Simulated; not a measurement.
Species: Am+. Configuration: [Rn] 5f7 7s1 (the NIST ground configuration).

Method: Dirac Kohn-Sham, Wu-Cohen GGA, spin-unpolarised, spherical densities, finite nucleus; open shells fill j = l - 1/2 first; Fermi nuclear charge, rms radius 5.9048 fm; computed with a radial shooting solver on a logarithmic mesh with Libxc functionals.

Energy parts (eV):
| part | energy |
|---|---|
| total | -829788.66 |
| kinetic | 1032816.66 |
| electron-nucleus | -2156598.38 |
| Hartree | 307769.58 |
| exchange-correlation | -13776.52 |

Orbitals (lengths in bohr, moments of r in powers of bohr; <r^-3> diverges for s and p1/2; r(max) is where P^2 peaks; r(90%) holds 90 % of the orbital's charge):
orbital  occ.  eigenvalue (eV)      <r>  r(90%)    r(max)  <r^-3>
1s1/2       2        -125073.3  0.01302  0.0242  0.007665       -
2s1/2       2        -23652.05  0.05380  0.0853   0.04623       -
2p1/2       2        -22864.33  0.04333  0.0737   0.03266       -
2p3/2       4        -18369.96  0.05398  0.0878   0.04199   39740
3s1/2       2        -6035.142   0.1402   0.207    0.1307       -
3p1/2       2        -5669.091   0.1314   0.199    0.1206       -
3p3/2       4        -4624.887   0.1505   0.226    0.1391    9995
3d3/2       4        -4039.596   0.1295   0.201    0.1067    1785
3d5/2       6        -3831.549   0.1351   0.209    0.1115    1347
4s1/2       2        -1569.168   0.3039   0.435    0.2903       -
4p1/2       2        -1401.164   0.3015   0.437    0.2858       -
4p3/2       4        -1124.491   0.3388   0.489    0.3212    2684
4d3/2       4        -855.7635   0.3342   0.495    0.3084   453.0
4d5/2       6        -805.4104   0.3452   0.510    0.3185   332.3
4f5/2       6        -451.6633   0.3314   0.512    0.2688   83.71
4f7/2       8        -438.1811   0.3367   0.519    0.2731   78.00
5s1/2       2        -356.2881   0.6271   0.885    0.5980       -
5p1/2       2        -289.1906   0.6495   0.924    0.6129       -
5p3/2       4        -221.1190   0.7294    1.04    0.6854   657.1
5d3/2       4        -122.3986   0.8097    1.18    0.7346   92.86
5d5/2       6        -112.2762   0.8378    1.22    0.7581   66.97
6s1/2       2         -56.5216    1.392    1.98     1.269       -
6p1/2       2         -37.1288    1.560    2.25     1.383       -
6p3/2       4         -26.5825    1.822    2.65     1.592   95.36
5f5/2       6          -9.0461    1.333    2.19    0.9512   7.580
7s1/2       1          -8.9531    3.706    5.37     3.242       -
5f7/2       1          -7.9006    1.390    2.31    0.9716   6.761
6d3/2       0          -7.0505    2.946    4.59     2.266   5.401
6d5/2       0          -6.4888    3.123    4.87     2.396   3.612
7p1/2       0          -5.6845    4.630    6.78     3.982       -
7p3/2       0          -4.7336    5.326    7.73     4.634   8.973

The highest occupied level is 5f7/2 at -7.901 eV. The density falls to 0.001 e/bohr^3 at r = 4.52 bohr. For comparison, the ionisation energy in NIST's Atomic Spectra Database is 11.7 eV (semi-empirical). In exact Kohn-Sham theory the highest level is minus the ionisation energy, but local and semilocal functionals leave it too shallow, through self-interaction and a potential that decays too fast; potentials with the right tail come closer. The electron density at the nucleus is 7.876e+06 e/bohr^3. Summed over all electrons, <r^2> = 72.69 bohr^2, which gives a Langevin (diamagnetic) susceptibility term of -57.6 x 10^-6 cm^3/mol.

Beside tabulated values, note that spin-unpolarised runs miss the spin-polarisation part of the exchange energy of open shells.

The run behind this took 0.23 s (wall time) on one thread of Intel Xeon Platinum 8375C. The host was shared with other jobs, which can slow a run.
